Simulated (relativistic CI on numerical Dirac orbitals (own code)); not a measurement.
**Energy levels of Rg XLII**

Calculated at this level of theory: Dirac-Coulomb-Breit CI, KLI orbitals optimised for each configuration, a model potential for QED, unscaled Slater integrals (own radial code, finite nucleus).

CI space (outside the closed core [Kr] 4d10 4f14): 5s²5p⁶5d², 5s²5p⁶5d5f, 5s²5p⁵5d³, 5s²5p⁶5d5g, 5s²5p⁶5d6s, 5s²5p⁵5d²5f, 5s5p⁶5d³, 5s²5p⁶5f6s, 5s²5p⁵5d²5g, 5s²5p⁶5d6p, 5s5p⁶5d²5f, 5s²5p⁶5f², 5s²5p⁵5f³, 5s²5p⁶6s², 5s²5p⁵5f6s². Double excitations out of closed p, d and f shells are left out; levels of such configurations are missing from the list, as are those of other unlisted configurations, and high levels can miss mixing partners. These lack a partner that the ground configuration has and come out too high: 5s²5p⁵5d²5g, 5s5p⁶5d²5f.

The lowest level is 5s²5p⁶5d² ³F2, with 71 % of that term; Hund's rules for 5s²5p⁶5d² give ³F with J = 2, in agreement.

| No. | Configuration | Term | J | E (cm⁻¹) | % | Next component (%) | Landé g | jj configuration (%) |
| --- | --- | --- | --- | --- | --- | --- | --- | --- |
| 1 | 5s²5p⁶5d² | ³F | 2 | 0 | 71 | 25 ¹D | 0.777 | 5d3/2^2 (99) |
| 2 | 5s²5p⁶5d² | ³P | 0 | 61023 | 67 | 33 ¹S |  | 5d3/2^2 (99) |
| 3 | 5s²5p⁶5d² | ³F | 3 | 304689 | 100 |  | 1.079 | 5d3/2 5d5/2 (100) |
| 4 | 5s²5p⁶5d² | ³P | 2 | 331010 | 50 | 27 ¹D | 1.171 | 5d3/2 5d5/2 (99) |
| 5 | 5s²5p⁶5d² | ³P | 1 | 340663 | 99 |  | 1.497 | 5d3/2 5d5/2 (99) |
| 6 | 5s²5p⁶5d² | ¹G | 4 | 342351 | 74 | 26 ³F | 1.060 | 5d3/2 5d5/2 (99) |
| 7 | 5s²5p⁶5d² | ³F | 4 | 630939 | 74 | 26 ¹G | 1.182 | 5d5/2^2 (99) |
| 8 | 5s²5p⁶5d² | ¹D | 2 | 652380 | 47 | 46 ³P | 1.206 | 5d5/2^2 (99) |
| 9 | 5s²5p⁶5d² | ¹S | 0 | 718108 | 67 | 33 ³P |  | 5d5/2^2 (99) |
| 10 | 5s²5p⁵5d³ | ³D° | 2 | 1321029 | 28 | 18 ⁵F° | 1.097 | 5p3/2^3 5d3/2^3 (98) |
| 11 | 5s²5p⁵5d³ | ⁵D° | 1 | 1338793 | 26 | 23 ³P° | 1.027 | 5p3/2^3 5d3/2^3 (95) |
| 12 | 5s²5p⁵5d³ | ³P° | 0 | 1344399 | 48 | 45 ⁵D° |  | 5p3/2^3 5d3/2^3 (98) |
| 13 | 5s²5p⁵5d³ | ³F° | 3 | 1356075 | 25 | 18 ³G° | 1.067 | 5p3/2^3 5d3/2^3 (98) |
| 14 | 5s²5p⁵5d³ | ⁵F° | 3 | 1593974 | 37 | 23 ⁵D° | 1.281 | 5p3/2^3 5d3/2^2 5d5/2 (98) |
| 15 | 5s²5p⁵5d³ | ⁵S° | 2 | 1611397 | 27 | 22 ³P° | 1.530 | 5p3/2^3 5d3/2^2 5d5/2 (98) |
| 16 | 5s²5p⁵5d³ | ⁵G° | 4 | 1613945 | 30 | 22 ³F° | 1.192 | 5p3/2^3 5d3/2^2 5d5/2 (98) |
| 17 | 5s²5p⁵5d³ | ⁵D° | 2 | 1630123 | 37 | 35 ³F° | 1.090 | 5p3/2^3 5d3/2^2 5d5/2 (97) |
| 18 | 5s²5p⁵5d³ | ⁵D° | 1 | 1632888 | 41 | 34 ³D° | 1.006 | 5p3/2^3 5d3/2^2 5d5/2 (99) |
| 19 | 5s²5p⁵5d³ | ³G° | 5 | 1640671 | 33 | 32 ³H° | 1.146 | 5p3/2^3 5d3/2^2 5d5/2 (98) |
| 20 | 5s²5p⁵5d³ | ⁵D° | 0 | 1640798 | 39 | 38 ³P° |  | 5p3/2^3 5d3/2^2 5d5/2 (97) |
| 21 | 5s²5p⁵5d³ | ³G° | 3 | 1643369 | 44 | 23 ³F° | 1.026 | 5p3/2^3 5d3/2^2 5d5/2 (98) |
| 22 | 5s²5p⁵5d³ | ³F° | 4 | 1643768 | 29 | 20 ³H° | 1.089 | 5p3/2^3 5d3/2^2 5d5/2 (98) |
| 23 | 5s²5p⁵5d³ | ³H° | 6 | 1645541 | 43 | 26 ³I° | 1.111 | 5p3/2^3 5d3/2^2 5d5/2 (99) |
| 24 | 5s²5p⁵5d³ | ³G° | 4 | 1667392 | 33 | 23 ³F° | 1.099 | 5p3/2^3 5d3/2^2 5d5/2 (99) |
| 25 | 5s²5p⁵5d³ | ³D° | 2 | 1670935 | 32 | 24 ¹D° | 1.204 | 5p3/2^3 5d3/2^2 5d5/2 (98) |
| 26 | 5s²5p⁵5d³ | ³S° | 1 | 1671147 | 32 | 27 ³P° | 1.620 | 5p3/2^3 5d3/2^2 5d5/2 (98) |
| 27 | 5s²5p⁵5d³ | ³G° | 3 | 1676491 | 26 | 22 ³F° | 1.145 | 5p3/2^3 5d3/2^2 5d5/2 (97) |
| 28 | 5s²5p⁵5d³ | ³G° | 5 | 1697503 | 31 | 31 ¹H° | 1.073 | 5p3/2^3 5d3/2^2 5d5/2 (99) |
| 29 | 5s²5p⁵5d³ | ³F° | 4 | 1717976 | 39 | 20 ³G° | 1.199 | 5p3/2^3 5d3/2^2 5d5/2 (97) |
| 30 | 5s²5p⁵5d³ | ³P° | 2 | 1729052 | 33 | 21 ³D° | 1.235 | 5p3/2^3 5d3/2^2 5d5/2 (97) |
| 31 | 5s²5p⁵5d³ | ³G° | 3 | 1737824 | 50 | 20 ¹F° | 0.870 | 5p3/2^3 5d3/2^2 5d5/2 (79) |
| 32 | 5s²5p⁵5d³ | ³D° | 3 | 1763449 | 42 | 16 ³F° | 1.217 | 5p3/2^3 5d3/2^2 5d5/2 (96) |
| 33 | 5s²5p⁵5d³ | ³F° | 2 | 1772786 | 42 | 18 ¹D° | 0.836 | 5p3/2^3 5d3/2^2 5d5/2 (81) |
| 34 | 5s²5p⁵5d³ | ³D° | 1 | 1807758 | 38 | 18 ⁵F° | 0.792 | 5p3/2^3 5d3/2^2 5d5/2 (96) |
| 35 | 5s²5p⁵5d³ | ³D° | 1 | 1825736 | 38 | 24 ¹P° | 0.881 | 5p3/2^3 5d3/2^2 5d5/2 (76) |
| 36 | 5s²5p⁵5d³ | ⁵F° | 4 | 1904291 | 28 | 27 ⁵D° | 1.263 | 5p3/2^3 5d3/2 5d5/2^2 (98) |
| 37 | 5s²5p⁵5d³ | ³D° | 2 | 1919670 | 29 | 22 ³F° | 1.281 | 5p3/2^3 5d3/2 5d5/2^2 (97) |
| 38 | 5s²5p⁵5d³ | ⁵G° | 5 | 1923004 | 44 | 22 ⁵F° | 1.220 | 5p3/2^3 5d3/2 5d5/2^2 (97) |
| 39 | 5s²5p⁵5d³ | ⁵G° | 6 | 1938433 | 49 | 24 ³I° | 1.185 | 5p3/2^3 5d3/2 5d5/2^2 (98) |
| 40 | 5s²5p⁵5d³ | ⁵D° | 3 | 1948293 | 21 | 17 ³G° | 1.185 | 5p3/2^3 5d3/2 5d5/2^2 (91) |
| 41 | 5s²5p⁵5d³ | ³D° | 2 | 1949111 | 33 | 12 ⁵D° | 1.280 | 5p3/2^3 5d3/2 5d5/2^2 (93) |
| 42 | 5s²5p⁵5d³ | ³G° | 4 | 1953530 | 37 | 16 ⁵D° | 1.147 | 5p3/2^3 5d3/2 5d5/2^2 (89) |
| 43 | 5s²5p⁵5d³ | ³P° | 1 | 1953848 | 62 | 18 ⁵D° | 1.483 | 5p3/2^3 5d3/2 5d5/2^2 (98) |
| 44 | 5s²5p⁶5d5f | ³H° | 4 | 1957330 | 73 | 15 ¹G° | 0.858 | 5d3/2 5f5/2 (91) |
| 45 | 5s²5p⁵5d³ | ³I° | 7 | 1959992 | 100 |  | 1.139 | 5p3/2^3 5d3/2 5d5/2^2 (100) |

Energies count from the lowest computed level; ° marks odd parity. Filled j subshells are mostly left out of the jj labels.

The mean weight of the leading LS term, summed over parents, in these 45 levels is 46 %, and that of the leading jj configuration (from the same eigenvectors) 96 %, so jj coupling describes them better and the LS labels are nominal.

At this charge energies of transitions that change n are usually good to better than 1 %, and those within a shell (Δn = 0) to a few per cent.

LS names give the leading component of a level, which can be under half, so a name can repeat, a term be missing and a line seem to break the LS rules.

The calculation behind this took 2.8 s of wall time on one thread of Arm Neoverse N1. The host was shared with other jobs, which can slow a run.
